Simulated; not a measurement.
`FC1(F)C[SiH2]1` and `OC1[SiH2]C1(F)F` differ in one atom or group.

PBE0-D4/def2-TZVP geometries, multiplicity 1. Each molecule was computed in one conformer, which needn't be the lowest.

```json
{"property": "HOMO–LUMO gap (PBE0/def2-TZVPP) / eV", "`FC1(F)C[SiH2]1`": "7.01"}
{"property": "HOMO energy (PBE0/def2-TZVPP) / eV", "`FC1(F)C[SiH2]1`": "-7.38"}
{"property": "HOMO–LUMO gap (PBE/def2-TZVPP) / eV", "`FC1(F)C[SiH2]1`": "4.91"}
{"property": "HOMO–LUMO gap (B3LYP/def2-TZVPP) / eV", "`FC1(F)C[SiH2]1`": "6.58"}
{"property": "HOMO–LUMO gap (ωB97M-V/def2-TZVPP) / eV", "`FC1(F)C[SiH2]1`": "10.91"}
{"property": "HOMO energy (PBE/def2-TZVPP) / eV", "`FC1(F)C[SiH2]1`": "-6.08"}
```

Problem. Give the same properties after the change, and the shifts. (Estimate.)

Solution. The program gave:
```json
{"property": "HOMO–LUMO gap (PBE0/def2-TZVPP) / eV", "`OC1[SiH2]C1(F)F`": "6.67", "shift": "-0.34"}
{"property": "HOMO energy (PBE0/def2-TZVPP) / eV", "`OC1[SiH2]C1(F)F`": "-7.18", "shift": "0.20"}
{"property": "HOMO–LUMO gap (PBE/def2-TZVPP) / eV", "`OC1[SiH2]C1(F)F`": "4.57", "shift": "-0.34"}
{"property": "HOMO–LUMO gap (B3LYP/def2-TZVPP) / eV", "`OC1[SiH2]C1(F)F`": "6.22", "shift": "-0.36"}
{"property": "HOMO–LUMO gap (ωB97M-V/def2-TZVPP) / eV", "`OC1[SiH2]C1(F)F`": "10.59", "shift": "-0.32"}
{"property": "HOMO energy (PBE/def2-TZVPP) / eV", "`OC1[SiH2]C1(F)F`": "-5.87", "shift": "0.21"}
```

With PBE0 the HOMO rises by 0.20 eV and the LUMO falls by 0.15 eV, so the gap narrows by about 0.35 eV. PBE moves the HOMO by 0.21 eV and ωB97M-V by 0.21 eV.

B3LYP here is the variant with VWN-RPA as its local correlation; programs differ in this.

Positive LUMOs are unbound, so they and the gaps depend on the basis.

Wall times of runs on species here (9 to 10 atoms): PBE0-D4/def2-TZVPP single point (2 runs), 3.5 to 4.2 s each on 2 to 4 threads; B97M-V/def2-TZVPP single point, 14 s on 2 threads; wB97M-V/def2-TZVPP single point (2 runs), 14 to 16 s each on 2 to 4 threads; PBE0-D4/def2-TZVP relaxation (2 runs), 39 to 40 s each on 2 to 4 threads; PBE0-D4/def2-TZVP vibrational analysis, 3.2 min on 2 threads. They ran on Arm Neoverse V1 or Arm Neoverse V2. The hosts were shared, so the times are rough. The program was a development build.
